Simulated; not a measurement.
Breaking the Ge1–H2 bond in GeH4 (SMILES [GeH4]) (multiplicity 1 held, fragments rigid). Energies count from the point at 1.536 Å.
Geometry at that point (charge 0, multiplicity 1):
```xyz
5

Ge     0.000     0.000     0.000
H     -0.616    -0.882    -1.096
H      0.573    -0.891     1.112
H     -1.082     0.918     0.587
H      1.125     0.855    -0.603
```

R- and RO- levels are restricted; in cc, def2 and unpolarised 6-31G sets they are followed outwards from rest. U- levels take the lowest unrestricted solution at each point, which mixes spins at long bonds. Active spaces are followed from a long bond inwards. Full CI gives the lowest state of the spin. Curves can end on different states.

Correlated levels freeze the cores. Filled d and f shells under p-block atoms count as core.

Programs: an electronic-structure code. Each number belongs to the level named beside it.

```csv
level,energy at R = 4.915 Å (kJ/mol)
R-HF/6-31G,702.9
U-HF/6-31G,277.1
R-SCS-MP2/6-31G,[?]
U-SCS-MP2/6-31G,315.9
R-CCSD/6-31G,338.9
R-CCSD(T)/6-31G,306.6
U-CCSD(T)/6-31G,320.8
"CASSCF(2,2)/6-31G",318.5
FCI/6-31G,320.8
```

At this length R-CCSD ends too high and R-CCSD(T) falls below full CI: both are failures of coupled cluster on a closed-shell reference for a broken bond, not the bond's true energy, which in this basis is the full CI value.

### Question
Fill in the missing entries.

### Answer

- R-SCS-MP2/6-31G, energy at R = 4.915 Å (kJ/mol): 400.5

Doubts at one or more of the structures used: a restricted determinant that unrestricted orbitals would lower (R-HF/6-31G, R-SCS-MP2/6-31G, R-CCSD/6-31G, R-CCSD(T)/6-31G); a spin-contaminated determinant (U-HF/6-31G, U-SCS-MP2/6-31G, U-CCSD(T)/6-31G); other coupled-cluster roots lie near (R-CCSD/6-31G, R-CCSD(T)/6-31G); T1 above 0.05 (R-CCSD/6-31G, R-CCSD(T)/6-31G).
